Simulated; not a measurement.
Values are calculated unless marked as measured or tabulated.
All-electron atom: Tc XXII in [Ne] 3s2 3p4 3d4 4f2 (not the ground configuration).

Code: a radial shooting solver on a logarithmic mesh with Libxc functionals. Model: scalar-relativistic Kohn-Sham, PBE, spin-polarised, spherical densities, finite nucleus; open shells are filled with parallel spins first (spin-orbit coupling, left out, can overturn this in heavy ions); Fermi nuclear charge, rms radius 4.4112 fm.

Energy parts (eV):
| part | energy |
|---|---|
| total | -108585.314 |
| kinetic | 112370.107 |
| electron-nucleus | -243731.780 |
| Hartree | 25519.704 |
| exchange-correlation | -2743.345 |

Orbitals (lengths in bohr, moments of r in powers of bohr; r(max) is where P^2 peaks):
orbital	occ.	eigenvalue (eV)	r(max)
1s up	1	-21736.16	0.02228
1s down	1	-21733.16	0.02228
2s up	1	-3819.207	0.1258
2s down	1	-3807.122	0.1257
2p up	3	-3512.532	0.1005
2p down	3	-3501.961	0.1004
3s up	1	-1232.533	0.3552
3s down	1	-1208.442	0.3558
3p up	3	-1132.228	0.3446
3p down	1	-1107.856	0.3452
3d up	4	-984.7807	0.2826
3d down	0	-959.8580	0.2824
4s up	0	-577.7916	0.7602
4s down	0	-564.9517	0.7646
4p up	0	-539.2073	0.7710
4p down	0	-526.4535	0.7761
4d up	0	-483.3666	0.7614
4d down	0	-470.8267	0.7674
4f up	2	-431.7994	0.6350
4f down	0	-417.2798	0.6497
5f up	0	-268.5734	1.376

The highest occupied level is 4f up at -431.80 eV. The configuration is held as typed, so some empty levels lie below it. The density falls to 0.001 e/bohr^3 at r = 1.66 bohr.

Timing: the calculation behind this took 0.19 s of wall time on one thread (processor not recorded).
